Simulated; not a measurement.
Values are calculated unless marked as measured or tabulated.
Charge is removed step by step from the 4d down level of Og, starting from [Kr] 4d(up 5, down 5) 4f14 5s2 5p6 5d10 5f14 6s2 6p6 6d10 7s2 7p6. Level of theory: scalar-relativistic Kohn-Sham, PBE, spin-polarised, spherical densities, point nucleus (a radial shooting solver on a logarithmic mesh with Libxc functionals).

removed (e),E - E(0) (eV),eigenvalue (eV),E minus straight line (eV)
0,0.000,-1904.9,0.000
0.1,190.21,-1909.9,-2.249
0.2,380.91,-1914.8,-4.003
0.3,572.11,-1919.8,-5.262
0.4,763.80,-1924.8,-6.022
0.5,956.00,-1929.8,-6.281
0.6,1148.7,-1934.9,-6.038
0.7,1341.9,-1940.0,-5.290
0.8,1535.6,-1945.0,-4.036
0.9,1729.8,-1950.1,-2.273
1,1924.6,-1955.3,0.000

Removing the whole electron costs 1924.6 eV by Delta-SCF, against 1904.9 eV from minus the eigenvalue at the starting occupation. Slater's transition state (half an electron removed) gives 1929.8 eV. Integrating minus the eigenvalue over the occupation (Janak's theorem) gives 1929.9 eV. In this scalar-relativistic scheme the density is built from large components alone, so the theorem holds only approximately. The mean slope of the eigenvalue, de/dn, is 50.3 eV per electron.

Cost: 11 timed runs behind this took 0.52 to 0.53 s of wall time each (median 0.53 s), on one thread (processor not recorded).
